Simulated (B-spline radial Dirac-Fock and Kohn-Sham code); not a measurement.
**No⁷⁶⁺: scattering cross sections and density moments**

System: nobelium as No⁷⁶⁺, 1s2 2s2 2p6 3s2 3p6 3d8.

The run's input, task.json:

```json
{"items": [{
  "Z": 102,
  "q": 76,
  "cfg": [[1, 0, 2], [2, 0, 2], [2, 1, 6], [3, 0, 2], [3, 1, 6], [3, 2, 8]],
  "A": 259,
  "rrms": 5.8989,
  "do": ["scatter"],
  "s": [0.0, 0.03, 0.04, 0.05, 0.07, 0.09, 0.12, 0.15, 0.2, 0.25, 0.33, 0.42, 0.54, 0.7, 0.91, 1.17, 1.51, 1.95, 2.52, 3.25, 4.2, 5.42, 7.0],
  "pz": [0, 0.1, 0.2, 0.3, 0.4, 0.5, 0.6, 0.8, 1.0, 1.2, 1.4, 1.6, 1.8, 2.0, 2.5, 3.0, 4.0, 5.0, 7.0, 10.0, 15.0, 20.0, 30.0, 40.0, 60.0, 100.0],
  "hv_scatter": [1000, 2000, 5000, 8047.8, 20000, 30000, 50000, 1000000]
}]}
```

Run with: `python xray_run.py task.json out`

Level of theory: Dirac-Fock densities; a radial finite-basis atomic code.

- Sum of ⟨r⟩: 2.322 bohr
- Sum of ⟨r²⟩: 0.2927 bohr²
- Sum of ⟨1/r⟩: 740.22 per bohr
- Langevin diamagnetic susceptibility: -0.232 × 10⁻⁶ cm³/mol
- Lamb shielding (α²/3)Σ⟨1/r⟩: 13140 ppm

Coherent scattering is the Thomson cross section weighted by f₀², without anomalous dispersion; incoherent scattering is Klein-Nishina weighted by S. The Lamb formula is the non-relativistic shielding expression. Electron correlation is left out. A dash stands where the photon energy is too low for the impulse approximation behind that column.

| hν (keV) | coherent (b) | incoherent (b) | incoherent per electron (b) |
| --- | --- | --- | --- |
| 1 | 449.5 | – | – |
| 2 | 448.7 | – | – |
| 5 | 443.7 | – | – |
| 8.0478 | 434.4 | – | – |
| 20 | 367.8 | – | – |
| 30 | 296.9 | – | – |
| 50 | 182.4 | – | – |
| 1000 | 1.416 | 5.246 | 0.202 |

Values without a named source are computed, but for edge energies of neutral atoms, which are taken from tables.
